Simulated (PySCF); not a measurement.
## Löwdin shares of the frontier orbitals

Species: (OMe)3Zr-O-SiH3, C3H12O4SiZr (singlet state).
Cartesian coordinates in Å at the PBE0-D3(BJ)/def2-SVP level; atoms count from 1:
```xyz
21
C3H12O4SiZr angstrom
Zr    -0.060    0.003    0.000
O     -1.192   -1.256    0.917
C     -2.043   -2.068    1.641
O     -0.960    0.660   -1.569
C     -1.662    1.161   -2.648
O      0.371    1.468    1.173
C      0.636    2.556    1.981
O      1.605   -0.891   -0.541
Si     3.020   -1.632   -0.952
H     -3.002   -2.213    1.113
H     -2.267   -1.633    2.632
H     -1.596   -3.065    1.806
H     -2.689    0.754   -2.681
H     -1.738    2.262   -2.599
H     -1.167    0.900   -3.600
H     -0.123    2.660    2.777
H      0.642    3.496    1.399
H      1.622    2.458    2.469
H      3.841   -1.910    0.268
H      2.753   -2.930   -1.645
H      3.821   -0.763   -1.870
```

Computed, not measured: TDDFT wB97X-D/def2-SVPD, vertical, gas phase, core orbitals frozen in the response, def2 core potentials past Kr in PySCF 2.14.0, density-fitted response routines. Spin–orbit coupling is left out.

Kohn–Sham orbitals with the atoms that hold most of them (Löwdin shares over 4%, at most four atoms; ? is withheld):

```csv
orbital,ε (eV),atoms
HOMO-3,-10.18,"O6 21%, O2 19%, O4 18%, Zr1 6%"
HOMO-2,-9.84,"O6 26%, O2 17%, O8 12%, O4 8%"
HOMO-1,-9.83,"O4 26%, O2 17%, O8 12%, O6 8%"
HOMO,-9.69,?
LUMO,1.36,?
LUMO+1,1.83,"Zr1 62%, Si9 7%"
LUMO+2,1.84,"Zr1 64%, O6 4%"
```

(1) Give the leading atoms of the HOMO.

(2) Give the leading atoms of the LUMO.

Results:

(1) O2 (bonded to C and Zr) 24%; O4 (bonded to C and Zr) 23%; O6 (bonded to C and Zr) 20%; C3 (bonded to O and 3 H) 6%. By element: oxygen 67% or more, carbon 6% or more.

(2) Zr1 (bonded to 4 O) 52%; Si9 (bonded to O and 3 H) 8%.

Within 0.005 eV of a neighbour in this list lie HOMO-2/HOMO-1.

Task: The HOMO–LUMO gap is 11.05 eV. Where does the response calculation put the lowest singlet, and from which orbitals?

Result: S1 is at 7.03 eV (f = 0.0001), 4.02 eV below the gap, made of HOMO→LUMO (74%). 

Next come S2 at 7.15 eV (f 0.0016), HOMO→LUMO+4 (39%), HOMO-2/HOMO-1→LUMO (≥22%); S3 at 7.15 eV (f 0.0011), HOMO-2/HOMO-1→LUMO (≥38%), HOMO→LUMO+5 (25%); S4 at 7.17 eV (f 0.0001), HOMO-2/HOMO-1→LUMO (≥52%), HOMO→LUMO+4 (13%); S5 at 7.18 eV (f 0.0003), HOMO→LUMO+5 (26%), HOMO-2/HOMO-1→LUMO (≥22%), HOMO→LUMO+4 (14%).

Orbitals of the list HOMO-3 to LUMO+2 that lie within 0.01 eV of each other are written together with a slash and their weights summed (≥ marks a lower bound); for degenerate orbitals outside that list single weights are arbitrary.

Löwdin shares depend on the basis, the more so with diffuse functions.

The run took 4.1 min of wall time (with the writing of density and orbital grids) on Arm Neoverse V1, one thread, shared host with 32 logical CPUs at a one-minute load of 21, and the process peaked at 1.7 GiB of memory.
